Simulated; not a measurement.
The numbers below are computed, except where a source is named.
Exchange energies: the exact (Fock) value of the Kohn-Sham orbitals and density-functional approximations, in hartree. Species: Rf3+ [Rn] 5f14 7s1; Tl3+ [Xe] 4f14 5d10. Level of theory: non-relativistic Kohn-Sham, PBE, spin-polarised, spherical densities, point nucleus (a radial shooting solver on a logarithmic mesh with Libxc functionals). Every spin shell is full or empty, so the densities are truly spherical. Functionals are evaluated on that one density, not self-consistently.

| functional | Rf3+ | Tl3+ |
|---|---|---|
| exact | -527.299 | -351.504 |
| LDA | -509.62 | -338.15 |
| PBE | -525.67 | -350.24 |
| PW86 | -524.92 | -350.05 |
| OPTX | -539.02 | -358.20 |
| WC | -524.48 | -349.26 |
| AM05 | -510.44 | -338.86 |
| B86b | -527.29 | -351.44 |
| EV93 | -524.41 | -349.67 |
| APBE | -528.42 | -352.29 |
| TPSS | -524.82 | -349.95 |
| revTPSS | -522.74 | -348.30 |
| TASK | -518.74 | -345.16 |
| MVS | -527.50 | -351.78 |

Cost: of two timed runs behind this, the shorter took 0.43 s of wall time and the longer 0.52 s, on one thread (processor not recorded).
